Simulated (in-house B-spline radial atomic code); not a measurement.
Radial electron density of Es³⁺, [Rn] 5f10. Method: scalar-relativistic (X2C) TPSSh, spin-polarised, spherical fractional occupations, Fermi nucleus of rms radius 5.85048 fm. Calculated with an all-electron radial atomic-structure program (B-spline basis).

Caution: exact exchange at fractional occupations of open shells leaves self-interaction of up to several eV.

One-electron X2C: radii and densities carry no picture-change correction, so inner-shell <1/r> comes out high (for 1s by about 2 % at Z = 33, 5 % at 54, 10 % at 75, 30 % at 118) and <r> low.

Columns: r (bohr), 4πr²n(r) (electrons per bohr), bar.

```
0.000202    10.16 ##
0.000251    13.16 ###
0.000312    16.87 ####
0.000388    21.48 #####
0.000482    27.11 ######
0.000599    34.01 #######
0.000744    42.33 #########
0.000925    52.31 ############
 0.00115    64.04 ##############
 0.00143    77.54 #################
 0.00177    92.26 ####################
 0.00221    108.7 ########################
 0.00274    124.8 ############################
 0.00341      140 ###############################
 0.00423    152.1 ##################################
 0.00526    159.4 ###################################
 0.00654    160.1 ###################################
 0.00812    153.8 ##################################
  0.0101    142.4 ###############################
  0.0125    131.2 #############################
  0.0156      127 ############################
  0.0194    136.9 ##############################
  0.0241    160.5 ###################################
  0.0299    187.2 #########################################
  0.0372    199.6 ############################################
  0.0462    186.9 #########################################
  0.0574    162.8 ####################################
  0.0714    157.5 ###################################
  0.0887    179.9 ########################################
    0.11    193.8 ###########################################
   0.137    165.4 ####################################
    0.17    127.6 ############################
   0.212    130.1 #############################
   0.263    144.5 ################################
   0.327    116.3 ##########################
   0.406    69.64 ###############
   0.505    51.05 ###########
   0.627    49.26 ###########
   0.779    39.49 #########
   0.968    26.57 ######
     1.2    18.04 ####
     1.5    11.41 ###
    1.86     5.81 #
    2.31    2.064 
    2.87   0.4814 
    3.57  0.06962 
    4.43 0.005841 
    5.51 0.0002586
```

On this grid the curve has 4 maxima, near 0.00654, 0.0372, 0.11, 0.263 bohr.

The 5f down radial function P(r) = rR(r), positive near the nucleus:

```tsv
r (bohr)	P
0.0156	0.001091
0.0241	0.004765
0.0372	0.01902
0.0574	0.0664
0.0887	0.1906
0.137	0.4048
0.212	0.5377
0.327	0.2246
0.505	-0.5291
0.779	-1.014
1.2	-0.8456
1.86	-0.431
2.87	-0.1358
4.43	-0.02107
```

The calculation behind this took 1 s of wall time on one thread (processor not recorded).
